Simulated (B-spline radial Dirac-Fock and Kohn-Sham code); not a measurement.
# Magnetic form factor of the 4d shell of No⁶²⁺

System: No⁶²⁺ in the configuration 1s2 2s2 2p6 3s2 3p6 3d10 4s2 4p6 4d4.

The run's input, task.json:

```json
{"items": [{
  "Z": 102,
  "q": 62,
  "cfg": [[1, 0, 2], [2, 0, 2], [2, 1, 6], [3, 0, 2], [3, 1, 6], [3, 2, 10], [4, 0, 2], [4, 1, 6], [4, 2, 4]],
  "A": 259,
  "rrms": 5.8989,
  "do": ["scatter"],
  "s": [0.0, 0.09, 0.11, 0.13, 0.16, 0.19, 0.24, 0.29, 0.35, 0.43, 0.52, 0.64, 0.78, 0.95, 1.16, 1.42, 1.73, 2.11, 2.58, 3.15, 3.84, 4.69, 5.72],
  "pz": [0, 0.1, 0.14, 0.2, 0.29, 0.41, 0.59, 0.84, 1.2, 1.7, 2.4, 3.4, 4.9, 7.0, 9.9, 14.0, 20.0, 29.0, 41.0, 58.0, 83.0],
  "hv_scatter": [5000, 17479.3, 20000, 30000, 50000, 100000, 200000, 1000000]
}]}
```

Launch: `python xray_run.py task.json out`

Model: Dirac-Fock orbitals of the configuration average with a finite nucleus. Program: an atomic code on a B-spline grid. ⟨j_K⟩ is the integral of the 4d radial density with the spherical Bessel function j_K(4πsr), s = sin θ/λ.

| s (Å⁻¹) | ⟨j0⟩ | ⟨j2⟩ | ⟨j4⟩ |
| --- | --- | --- | --- |
| 0 | 1.0000 | 0.0000 | 0.0000 |
| 0.09 | 0.9952 | 0.0019 | 0.0000 |
| 0.11 | 0.9928 | 0.0029 | 0.0000 |
| 0.13 | 0.9899 | 0.0040 | 0.0000 |
| 0.16 | 0.9848 | 0.0061 | 0.0000 |
| 0.19 | 0.9786 | 0.0085 | 0.0000 |
| 0.24 | 0.9660 | 0.0135 | 0.0001 |
| 0.29 | 0.9508 | 0.0195 | 0.0001 |
| 0.35 | 0.9290 | 0.0280 | 0.0003 |
| 0.43 | 0.8945 | 0.0413 | 0.0006 |
| 0.52 | 0.8491 | 0.0585 | 0.0013 |
| 0.64 | 0.7794 | 0.0842 | 0.0029 |
| 0.78 | 0.6885 | 0.1161 | 0.0061 |
| 0.95 | 0.5706 | 0.1543 | 0.0123 |
| 1.16 | 0.4251 | 0.1950 | 0.0239 |
| 1.42 | 0.2636 | 0.2275 | 0.0439 |

Radial moments of the shell: ⟨r²⟩ = 0.08121, ⟨r⁴⟩ = 0.009611, ⟨r⁶⟩ = 0.001481 in powers of bohr.

Values without a named source are computed, but for edge energies of neutral atoms, which are taken from tables.
